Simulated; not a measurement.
```yaml
crystal:
  periodic: [false, false, false]
  atoms:
    - {symbol: Se, position_ang: [-0.004612, -2.382004, -0.009894]}
    - {symbol: Hg, position_ang: [-3.440716, -1.977695, 0.027943]}
    - {symbol: Se, position_ang: [-2.058869, 1.194404, -0.018281]}
    - {symbol: Hg, position_ang: [3.432581, -1.990154, 0.027719]}
    - {symbol: Se, position_ang: [2.064142, 1.187211, -0.009150]}
    - {symbol: Hg, position_ang: [0.007205, 3.969128, 0.023336]}
    - {symbol: H, position_ang: [-0.001451, -3.442342, 1.028827]}
    - {symbol: H, position_ang: [-0.010512, -3.399625, -1.090640]}
    - {symbol: H, position_ang: [-3.507230, -2.021554, -1.640152]}
    - {symbol: H, position_ang: [-3.451287, -1.978069, 1.697996]}
    - {symbol: H, position_ang: [-2.946888, 1.705613, -1.092402]}
    - {symbol: H, position_ang: [-2.969237, 1.724639, 1.027332]}
    - {symbol: H, position_ang: [3.504853, -2.029153, -1.640182]}
    - {symbol: H, position_ang: [3.437210, -1.995733, 1.697856]}
    - {symbol: H, position_ang: [2.937695, 1.689846, -1.099019]}
    - {symbol: H, position_ang: [2.992624, 1.718359, 1.019975]}
    - {symbol: H, position_ang: [0.001918, 3.978168, 1.693433]}
    - {symbol: H, position_ang: [0.012592, 4.048952, -1.644699]}
basis:
  gaussian: {orbitals: def2-TZVP}
magnetization: {spin_polarized: true, initial_magnetization: 2}
hamiltonian: {xc: pbe0, dispersion: d4}
scf: {omitted_lower_state_checks: [starts]}
output: {orbitals: {seedname: orbitals}}
```

```sh
$ dft run in.yaml --threads 4 --pin off --events-out ev --progress --plain --max-ram 4787MiB
```

Task: Does this run fit into the memory that it is given?

Result: No. It has 345 basis functions, and the program plans for 6 GiB where 5 GiB are given.

The PBE0-D4/def2-TZVP single point behind this (18 atoms in its input) lasted 2.9 s of wall time on 4 threads of Arm Neoverse V2. The host was shared, so the time is rough. The program was a development build.
